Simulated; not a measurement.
C₂H₅FO₂Si, SMILES `C=C[Si](O)(O)F`. Total charge 0; spin multiplicity 1.

```json
{"atom": "C1", "x (Å)": "1.150", "y (Å)": "-1.318", "z (Å)": "-0.774"}
{"atom": "C2", "x (Å)": "-0.109", "y (Å)": "-1.046", "z (Å)": "-0.443"}
{"atom": "Si3", "x (Å)": "-0.585", "y (Å)": "0.511", "z (Å)": "0.408"}
{"atom": "O4", "x (Å)": "0.690", "y (Å)": "1.465", "z (Å)": "0.769"}
{"atom": "O5", "x (Å)": "-1.614", "y (Å)": "1.326", "z (Å)": "-0.547"}
{"atom": "F6", "x (Å)": "-1.301", "y (Å)": "0.144", "z (Å)": "1.791"}
{"atom": "H7", "x (Å)": "1.956", "y (Å)": "-0.622", "z (Å)": "-0.562"}
{"atom": "H8", "x (Å)": "1.430", "y (Å)": "-2.241", "z (Å)": "-1.275"}
{"atom": "H9", "x (Å)": "-0.880", "y (Å)": "-1.775", "z (Å)": "-0.685"}
{"atom": "H10", "x (Å)": "1.114", "y (Å)": "1.336", "z (Å)": "1.619"}
{"atom": "H11", "x (Å)": "-1.852", "y (Å)": "2.221", "z (Å)": "-0.300"}
```

(1) List the harmonic frequencies (cm⁻¹, unscaled) at PBE0-D4/def2-TZVP. (Estimate.)

(2) Is this a minimum?

(3) Give the ideal-gas thermochemistry at 298.15 K and 1 bar (rigid rotor, harmonic oscillator; point group C1, symmetry number 1).

## Answers

(1) The program gave: 69, 151, 168, 200, 267, 291, 341, 351, 428, 559, 681, 787, 813, 897, 936, 994, 1017, 1027, 1049, 1298, 1445, 1679, 3136, 3153, 3221, 3924, 3931.

(2) Yes, all 27 modes are real.

(3) Zero-point energy 196.3 kJ/mol; H(298) − E = 219.9 kJ/mol; entropy 363.7 J/(mol·K), of which translation 167.3, rotation 114.0, vibration 82.4; G(298) − E = 111.5 kJ/mol. Modes under 100 cm⁻¹ are hindered rotations or soft bends, so the harmonic entropy is rough.

Wall-clock times of runs on this molecule (11 atoms): PBE0-D4/def2-TZVP relaxation, 45 s; PBE0-D4/def2-TZVP vibrational analysis, 3 min. They ran on 4 threads of Arm Neoverse V1. The hosts were shared, and the program was a development build.
